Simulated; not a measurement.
Q: Coulomb parameter of the 4f shell of the samarium ion Sm2+ in the model configuration [Xe] 4f4.5 6p1.5, as a second difference U = [E(n + 1) + E(n - 1) - 2 E(n)] / (1)^2 with all orbitals relaxed. "Bare": the charge of the atom changes with n. "Screened": the 6p shell takes up the change at fixed total charge, which measures U(4f,4f) + U(6p,6p) - 2 U(4f,6p). Calculated with a radial shooting solver on a logarithmic mesh with Libxc functionals: scalar-relativistic Kohn-Sham, SCAN, spin-unpolarised, spherical densities, finite nucleus; meta-GGA in the generalised Kohn-Sham scheme; Fermi nuclear charge, rms radius 5.0819 fm. Estimate both.

A: U(bare) = 17.789 eV, U(screened by 6p) = 8.989 eV, against the Slater integral F0(4f,4f) = 28.696 eV with frozen orbitals.

Time and hardware: 5 timed runs behind this needed 0.13 to 0.14 s of wall time each (median 0.14 s), on one thread (processor not recorded).
